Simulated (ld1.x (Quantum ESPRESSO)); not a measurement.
Scattering properties, TM potential for Ni

```json
{
 "Element": "Ni (Z = 28)",
 "Generator": "ld1.x (Quantum ESPRESSO) 7.5",
 "Type": "norm-conserving Troullier–Martins (Kleinman–Bylander form)",
 "Functional": "PBE",
 "Relativity": "scalar-relativistic",
 "Frozen core": "[Ne]",
 "Valence charge": "18",
 "Reference configuration": "3s2 3p6 3d8 4s0 4p0 (charge +2)",
 "Partial waves": "3s (bound): rc 1.10 bohr; 3d (bound): rc 0.75 bohr; 3p (bound): rc 0.80 bohr",
 "Local potential": "the p channel",
 "Core correction": "Bessel-smoothed model core inside 0.40 bohr"
}
```

The phase is arctan(r·u′/u) with u = r·R(r), unwrapped; energies in Ry, scanned from -12 to 5 Ry. A pole is an energy at which the radial function vanishes at the test radius. The pseudo phase is shifted by a multiple of π to meet the all-electron one at the reference energy, and phase errors are pseudo minus all-electron; the curves can meet again beyond the range given. Levels narrower than the energy grid can be missing from the lists of poles.

| channel | radius (bohr) | reference energy (Ry) | poles, all-electron | poles, pseudo | unbroken range about the reference energy with phases within 0.05 rad | phase error 1 Ry above the reference energy (rad) |
| --- | --- | --- | --- | --- | --- | --- |
| s | 1.21 | -9.61 | -7.80 | -7.82 | below 0.2 | -0.001 |
| p | 1.21 | -6.70 | -4.58 | -4.58 | the whole range | -0.000 |
| d | 1.21 | -2.08 | 0.37 | 0.39 | the whole range | +0.001 |

Phases in the d channel:

```json
{"E (Ry)": "-12.00", "all-electron": "1.308", "pseudo": "1.308"}
{"E (Ry)": "-11.76", "all-electron": "1.304", "pseudo": "1.304"}
{"E (Ry)": "-11.52", "all-electron": "1.300", "pseudo": "1.300"}
{"E (Ry)": "-11.28", "all-electron": "1.297", "pseudo": "1.297"}
{"E (Ry)": "-11.04", "all-electron": "1.293", "pseudo": "1.293"}
{"E (Ry)": "-10.80", "all-electron": "1.289", "pseudo": "1.289"}
{"E (Ry)": "-10.56", "all-electron": "1.284", "pseudo": "1.284"}
{"E (Ry)": "-10.32", "all-electron": "1.280", "pseudo": "1.280"}
{"E (Ry)": "-10.08", "all-electron": "1.275", "pseudo": "1.275"}
{"E (Ry)": "-9.84", "all-electron": "1.270", "pseudo": "1.270"}
{"E (Ry)": "-9.60", "all-electron": "1.265", "pseudo": "1.265"}
{"E (Ry)": "-9.36", "all-electron": "1.259", "pseudo": "1.259"}
{"E (Ry)": "-9.12", "all-electron": "1.253", "pseudo": "1.253"}
{"E (Ry)": "-8.88", "all-electron": "1.247", "pseudo": "1.247"}
{"E (Ry)": "-8.64", "all-electron": "1.240", "pseudo": "1.240"}
{"E (Ry)": "-8.40", "all-electron": "1.232", "pseudo": "1.233"}
{"E (Ry)": "-8.16", "all-electron": "1.225", "pseudo": "1.225"}
{"E (Ry)": "-7.92", "all-electron": "1.216", "pseudo": "1.217"}
{"E (Ry)": "-7.68", "all-electron": "1.207", "pseudo": "1.208"}
{"E (Ry)": "-7.44", "all-electron": "1.198", "pseudo": "1.198"}
{"E (Ry)": "-7.20", "all-electron": "1.187", "pseudo": "1.187"}
{"E (Ry)": "-6.96", "all-electron": "1.175", "pseudo": "1.175"}
{"E (Ry)": "-6.72", "all-electron": "1.162", "pseudo": "1.163"}
{"E (Ry)": "-6.48", "all-electron": "1.148", "pseudo": "1.148"}
{"E (Ry)": "-6.24", "all-electron": "1.132", "pseudo": "1.132"}
{"E (Ry)": "-6.00", "all-electron": "1.114", "pseudo": "1.115"}
{"E (Ry)": "-5.76", "all-electron": "1.094", "pseudo": "1.094"}
{"E (Ry)": "-5.52", "all-electron": "1.071", "pseudo": "1.071"}
{"E (Ry)": "-5.28", "all-electron": "1.044", "pseudo": "1.045"}
{"E (Ry)": "-5.04", "all-electron": "1.013", "pseudo": "1.014"}
{"E (Ry)": "-4.80", "all-electron": "0.977", "pseudo": "0.977"}
{"E (Ry)": "-4.56", "all-electron": "0.932", "pseudo": "0.933"}
{"E (Ry)": "-4.32", "all-electron": "0.879", "pseudo": "0.879"}
{"E (Ry)": "-4.08", "all-electron": "0.812", "pseudo": "0.812"}
{"E (Ry)": "-3.84", "all-electron": "0.727", "pseudo": "0.727"}
{"E (Ry)": "-3.60", "all-electron": "0.617", "pseudo": "0.618"}
{"E (Ry)": "-3.36", "all-electron": "0.473", "pseudo": "0.474"}
{"E (Ry)": "-3.12", "all-electron": "0.285", "pseudo": "0.285"}
{"E (Ry)": "-2.88", "all-electron": "0.048", "pseudo": "0.049"}
{"E (Ry)": "-2.64", "all-electron": "-0.224", "pseudo": "-0.224"}
{"E (Ry)": "-2.40", "all-electron": "-0.499", "pseudo": "-0.499"}
{"E (Ry)": "-2.16", "all-electron": "-0.740", "pseudo": "-0.740"}
{"E (Ry)": "-1.92", "all-electron": "-0.933", "pseudo": "-0.932"}
{"E (Ry)": "-1.68", "all-electron": "-1.081", "pseudo": "-1.081"}
{"E (Ry)": "-1.44", "all-electron": "-1.194", "pseudo": "-1.194"}
{"E (Ry)": "-1.20", "all-electron": "-1.282", "pseudo": "-1.282"}
{"E (Ry)": "-0.96", "all-electron": "-1.351", "pseudo": "-1.351"}
{"E (Ry)": "-0.72", "all-electron": "-1.408", "pseudo": "-1.407"}
{"E (Ry)": "-0.48", "all-electron": "-1.454", "pseudo": "-1.453"}
{"E (Ry)": "-0.24", "all-electron": "-1.493", "pseudo": "-1.492"}
{"E (Ry)": "0.00", "all-electron": "-1.527", "pseudo": "-1.526"}
{"E (Ry)": "0.24", "all-electron": "-1.556", "pseudo": "-1.555"}
{"E (Ry)": "0.48", "all-electron": "-1.582", "pseudo": "-1.581"}
{"E (Ry)": "0.72", "all-electron": "-1.605", "pseudo": "-1.604"}
{"E (Ry)": "0.96", "all-electron": "-1.626", "pseudo": "-1.625"}
{"E (Ry)": "1.20", "all-electron": "-1.645", "pseudo": "-1.644"}
{"E (Ry)": "1.44", "all-electron": "-1.663", "pseudo": "-1.661"}
{"E (Ry)": "1.68", "all-electron": "-1.680", "pseudo": "-1.678"}
{"E (Ry)": "1.92", "all-electron": "-1.696", "pseudo": "-1.694"}
{"E (Ry)": "2.16", "all-electron": "-1.711", "pseudo": "-1.709"}
{"E (Ry)": "2.40", "all-electron": "-1.726", "pseudo": "-1.724"}
{"E (Ry)": "2.64", "all-electron": "-1.740", "pseudo": "-1.738"}
{"E (Ry)": "2.88", "all-electron": "-1.755", "pseudo": "-1.752"}
{"E (Ry)": "3.12", "all-electron": "-1.769", "pseudo": "-1.765"}
{"E (Ry)": "3.36", "all-electron": "-1.783", "pseudo": "-1.779"}
{"E (Ry)": "3.60", "all-electron": "-1.797", "pseudo": "-1.792"}
{"E (Ry)": "3.84", "all-electron": "-1.811", "pseudo": "-1.806"}
{"E (Ry)": "4.08", "all-electron": "-1.825", "pseudo": "-1.820"}
{"E (Ry)": "4.32", "all-electron": "-1.840", "pseudo": "-1.834"}
{"E (Ry)": "4.56", "all-electron": "-1.855", "pseudo": "-1.849"}
{"E (Ry)": "4.80", "all-electron": "-1.871", "pseudo": "-1.864"}
```

Run time: the calculation behind this took 1.5 s (wall time) on one thread (processor not recorded).
